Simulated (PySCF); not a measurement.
Choosing a molecule for a target property.

Each SMILES stands for a single optimised conformer of the isolated species, non-relativistic unless stated; the electronic structure was computed with PySCF and density fitting.

Dipoles, sizes and rotational constants follow the conformer. The torsions of the flexible species, by atom-mapped SMILES:
- `[CH:1]#[C:2][c:3]1[n:4][n:5]([CH2:6][CH3:7])[n:8][c:9]1[F:10]`: N4–N5–C6–C7 89°
- `[CH3:1][CH2:2][C:3]([CH3:4])([CH3:5])[NH:6][NH:7][CH3:8]`: C1–C2–C3–C4 -54°, C2–C3–N6–N7 62°, C3–N6–N7–C8 -152°
- `[CH3:1][CH2:2][CH2:3][N:4]([CH2:5][CH3:6])[NH:7][CH3:8]`: C1–C2–C3–N4 -178°, C2–C3–N4–C5 171°, C3–N4–C5–C6 -79°, C3–N4–N7–C8 -78°
- `[CH3:1][O:2][Si:3]([CH3:4])([O:5][CH3:6])[O:7][CH3:8]`: C1–O2–Si3–C4 66°, O2–Si3–O5–C6 -58°, O2–Si3–O7–C8 -172°
- `[CH3:1][S:2](=[O:3])(=[O:4])[C:5]([SiH3:6])([SiH3:7])[SiH3:8]`: C1–S2–C5–Si6 158°
- `[CH3:1][CH2:2][C@@H:3]([CH3:4])[N:5]([CH3:6])[NH:7][CH3:8]`: C1–C2–C3–C4 177°, C2–C3–N5–C6 -75°, C3–N5–N7–C8 -143°

Question: Wanted: smallest rotational constant between 0.8 GHz and 1.16 GHz (GFN2-xTB) and HOMO energy below -6.2 eV (PBE0/pcSseg-1), at GFN2-xTB geometries. Which candidate meets both?
A. `CCC(C)(C)NNC`
B. `CO[Si](C)(OC)OC`
C. `C#CC1=NN(CC)N=C1F`
D. `CCCN(CC)NC`

Answer: B. Computed values:
```
          species  smallest rotational constant  HOMO energy
C#CC1=NN(CC)N=C1F                     0.712 GHz     -7.22 eV
       CCCN(CC)NC                     0.939 GHz     -5.96 eV
  CO[Si](C)(OC)OC                     1.107 GHz     -7.88 eV
     CCC(C)(C)NNC                     1.221 GHz     -6.41 eV
```

Question: Wanted: dipole moment above 1.6 D (PBE0/pcSseg-1) and HOMO–LUMO gap below 7 eV (PBE0/pcSseg-1), at GFN2-xTB geometries. Which candidate meets both?
A. `CCC(C)(C)NNC`
B. `CC[C@@H](C)N(C)NC`
C. `Fc1c(F)c(F)c(Cl)c(F)c1F`
D. `C#Cc1nn(CC)nc1F`
E. `CS(=O)(=O)C([SiH3])([SiH3])[SiH3]`
F. `CCCN(CC)NC`

Answer: D. Computed values:
```csv
species,dipole moment,HOMO–LUMO gap
Fc1c(F)c(F)c(Cl)c(F)c1F,0.30 D,6.58 eV
CC[C@@H](C)N(C)NC,1.24 D,7.53 eV
CCCN(CC)NC,1.45 D,7.35 eV
CCC(C)(C)NNC,1.66 D,7.64 eV
C#Cc1nn(CC)nc1F,2.14 D,6.33 eV
CS(=O)(=O)C([SiH3])([SiH3])[SiH3],3.47 D,8.32 eV
```

Run times: 7 timed runs behind this (PBE0/pcSseg-1 NMR shielding; inputs of 12 to 24 atoms) took 28 to 65 s of wall time each (median 49 s), on one thread of various Arm Neoverse and Intel Xeon processors (where recorded). Some hosts were shared with other jobs.
